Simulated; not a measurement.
Reactions of C$_{3}$H$_{8}$F$_{2}$OSi (`CCO[Si](C)(F)F`).

Isolated molecules relaxed with PBE0-D4/def2-TZVP; ΔE leaves out vibrations. CBS: MP2 limit from def2 TZ/QZ plus the TZ coupled-cluster correction, frozen cores. This one scheme is used for every species. One conformer a species, not always the lowest.

Order these by ΔE at CCSD(T)/CBS, lowest first. (Estimate.)
A. `CCO[Si](C)(F)F` + H₂ → `C[SiH](F)F` + ethanol
B. `CCO[Si](C)(F)F` + `C=CS` → `C=CSCC` + `C[Si](O)(F)F`
C. `CCO[Si](C)(F)F` + HCl → `C[Si](F)(F)Cl` + ethanol
D. `CCO[Si](C)(F)F` + `[OH][Al]([F])[F]` → `CC[O][Al]([F])[F]` + `C[Si](O)(F)F`

B (-11.9 kcal/mol), D (+1.4 kcal/mol), C (+4.7 kcal/mol), A (+25.7 kcal/mol).

Largest T1 diagnostic: 0.013, for `[OH][Al]([F])[F]`.

Wall-clock times of runs on species here: PBE0-D4/def2-TZVP vibrational analysis (9 runs), 0.15 s to 2.4 min each. They ran on 2 to 4 threads of various AMD EPYC, Arm Neoverse and Intel Xeon processors (where recorded). Some shared hosts; development build.
